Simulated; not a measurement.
Values are calculated unless marked as measured or tabulated.
No II, configuration [Rn] 5f14 7s1.

Code: a radial shooting solver on a logarithmic mesh with Libxc functionals. Model: Dirac Kohn-Sham, PBEsol, spin-unpolarised, spherical densities, finite nucleus; Fermi nuclear charge, rms radius 5.9 fm (estimated from 0.836 A^(1/3) + 0.57 fm).

Energy parts (eV):
| part | energy |
|---|---|
| total | -1000044.52 |
| kinetic | 1305917.13 |
| electron-nucleus | -2657405.38 |
| Hartree | 367078.47 |
| exchange-correlation | -15634.74 |

Orbitals (lengths in bohr, moments of r in powers of bohr):
\begin{tabular}{lrrrr}
orbital & occ. & eigenvalue (eV) & <r^4> & small-component weight \\ \hline
1s1/2 & 2 & -149428.7 & 1.110e-07 & 1.63e-01 \\
2s1/2 & 2 & -29073.87 & 0.00001419 & 3.92e-02 \\
2p1/2 & 2 & -28190.60 & 7.785e-06 & 3.96e-02 \\
2p3/2 & 4 & -21707.88 & 0.00001799 & 3.18e-02 \\
3s1/2 & 2 & -7572.827 & 0.0005046 & 1.37e-02 \\
3p1/2 & 2 & -7156.215 & 0.0004173 & 1.37e-02 \\
3p3/2 & 4 & -5622.845 & 0.0007652 & 1.14e-02 \\
3d3/2 & 4 & -4967.121 & 0.0004709 & 1.13e-02 \\
3d5/2 & 6 & -4677.139 & 0.0005552 & 1.07e-02 \\
4s1/2 & 2 & -2041.001 & 0.009753 & 5.16e-03 \\
4p1/2 & 2 & -1844.831 & 0.009634 & 5.07e-03 \\
4p3/2 & 4 & -1424.806 & 0.01643 & 4.18e-03 \\
4d3/2 & 4 & -1115.541 & 0.01624 & 3.96e-03 \\
4d5/2 & 6 & -1041.860 & 0.01865 & 3.76e-03 \\
4f5/2 & 6 & -634.1573 & 0.01690 & 3.42e-03 \\
4f7/2 & 8 & -613.4449 & 0.01804 & 3.34e-03 \\
5s1/2 & 2 & -476.1541 & 0.1557 & 1.82e-03 \\
5p1/2 & 2 & -393.7731 & 0.1777 & 1.72e-03 \\
5p3/2 & 4 & -282.9218 & 0.3088 & 1.37e-03 \\
5d3/2 & 4 & -162.4956 & 0.4678 & 1.15e-03 \\
5d5/2 & 6 & -146.2412 & 0.5499 & 1.07e-03 \\
6s1/2 & 2 & -70.3683 & 3.900 & 4.35e-04 \\
6p1/2 & 2 & -45.7450 & 6.372 & 3.47e-04 \\
6p3/2 & 4 & -29.2092 & 14.69 & 2.28e-04 \\
5f5/2 & 6 & -13.9920 & 4.134 & 5.83e-04 \\
5f7/2 & 8 & -11.6550 & 5.324 & 5.48e-04 \\
7s1/2 & 1 & -9.7731 & 258.0 & 4.94e-05 \\
\end{tabular}

The highest occupied level is 7s1/2 at -9.773 eV. Summed over all electrons, <r^2> = 65.08 bohr^2, which gives a Langevin (diamagnetic) susceptibility term of -51.5 x 10^-6 cm^3/mol. For comparison, the ionisation energy in NIST's Atomic Spectra Database is 12.93 eV (theoretical). In exact Kohn-Sham theory the highest level is minus the ionisation energy, but local and semilocal functionals leave it too shallow, through self-interaction and a potential that decays too fast; potentials with the right tail come closer. The density falls to 0.001 e/bohr^3 at r = 4.29 bohr. The electron density at the nucleus is 1.447e+07 e/bohr^3.

Run on one thread of a shared host, so times are rough (Intel(R) Xeon(R) Platinum 8259CL CPU @ 2.50GHz): 0.31 s of CPU time, 0.31 s wall, 16 iterations on 2398 mesh points.

Beside tabulated values, note that spin-unpolarised runs miss the spin-polarisation part of the exchange energy of open shells.
